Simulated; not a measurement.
Es79+, 20 electrons, occupied as [Ar] 3d2. All-electron calculation, Dirac Kohn-Sham, LB94 model potential, spin-unpolarised, spherical densities, finite nucleus; open shells fill j = l - 1/2 first; Fermi nuclear charge, rms radius 5.85 fm (estimated from 0.836 A^(1/3) + 0.57 fm). Program: a radial shooting solver on a logarithmic mesh with Libxc functionals.

Normalised radial functions P(r) = r R(r) (large component), r in bohr:

r,2p1/2,3p1/2
0.000784,0.2385,0.1317
0.0008699,0.2606,0.1438
0.0009653,0.2848,0.1572
0.00108,0.3136,0.1731
0.001198,0.3431,0.1894
0.00134,0.3785,0.2089
0.001487,0.4149,0.2290
0.001663,0.4585,0.2530
0.001845,0.5037,0.2779
0.002048,0.5539,0.3055
0.00229,0.6142,0.3386
0.002541,0.6768,0.3730
0.002842,0.7522,0.4142
0.003154,0.8305,0.4570
0.0035,0.9176,0.5044
0.003914,1.0224,0.5613
0.004343,1.1309,0.6200
0.004858,1.2609,0.6899
0.00539,1.3947,0.7615
0.005981,1.5422,0.8397
0.00669,1.7171,0.9316
0.007423,1.8947,1.0239
0.008303,2.1027,1.1303
0.009213,2.3108,1.2347
0.01031,2.5499,1.3517
0.01143,2.7839,1.4623
0.01269,3.0264,1.5720
0.01419,3.2927,1.6848
0.01575,3.5389,1.7794
0.01761,3.7952,1.8633
0.01954,4.0164,1.9169
0.02169,4.2118,1.9385
0.02426,4.3815,1.9154
0.02691,4.4898,1.8408
0.0301,4.5409,1.6919
0.0334,4.5175,1.4815
0.03736,4.4078,1.1704
0.04146,4.2237,0.8012
0.046,3.9617,0.3585
0.05145,3.5999,-0.1882
0.05709,3.2033,-0.7411
0.06386,2.7318,-1.3537
0.07085,2.2759,-1.9024
0.07862,1.8270,-2.3927
0.08794,1.3769,-2.8115
0.09758,1.0096,-3.0636
0.1091,0.6827,-3.1612
0.1211,0.4476,-3.0833
0.1344,0.2755,-2.8547
0.1503,0.1510,-2.4742
0.1668,0.0797,-2.0426
0.1865,0.0363,-1.5522
0.207,0.0158,-1.1233
0.2315,0.0057,-0.7314
0.2569,0.0020,-0.4523
0.285,0.0006,-0.2563
0.3188,0.0001,-0.1248
0.3538,0.0000,-0.0573
0.3957,0.0000,-0.0217
0.4391,0.0000,-0.0077

2p1/2: eigenvalue -32784 eV, 0 radial nodes, <r> = 0.0399 bohr, 90 % of the charge inside 0.0682 bohr. 3p1/2: eigenvalue -12689.2 eV, 1 radial node at r = 0.0496 bohr, <r> = 0.117 bohr, 90 % of the charge inside 0.176 bohr.

The run behind this took 0.09 s of wall time on one thread (processor not recorded).
